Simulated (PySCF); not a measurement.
C6H6O, SMILES C#CC1=C(C)CO1. Geometry: r2SCAN-D4/def2-SVP. This is a generated structure with no PubChem entry under its InChIKey; it may be hypothetical.

### Question
Give the equilibrium geometry at r2SCAN-D4/def2-SVP (PySCF confirms it by a frequency run) as bond lengths and angles, and its point group. (Estimate from the structure and the level; the computed values follow.)

### Answer
point group Cs.
Atoms: C1 C2 C3 C4 C5 C6 O7 H8 H9 H10 H11 H12 H13. Bonded distances (Å): C1–C2 1.219, C1–H8 1.074, C2–C3 1.409, C3–C4 1.361, C3–O7 1.395, C4–C5 1.477, C4–C6 1.507, C5–H9 1.105, C5–H10 1.105, C5–H11 1.100, C6–O7 1.465, C6–H12 1.103, C6–H13 1.103. Bond angles (°): C2–C1–H8 179.8, C1–C2–C3 179.2, C2–C3–C4 138.3, C2–C3–O7 123.5, C4–C3–O7 98.2, C3–C4–C5 137.5, C3–C4–C6 86.2, C5–C4–C6 136.3, C4–C5–H9 111.9, C4–C5–H10 111.9, C4–C5–H11 110.3, H9–C5–H10 106.7, H9–C5–H11 107.8, H10–C5–H11 107.8, C4–C6–O7 89.0, C4–C6–H12 117.2, C4–C6–H13 117.2, O7–C6–H12 110.5, O7–C6–H13 110.5, H12–C6–H13 110.3, C3–O7–C6 86.6.
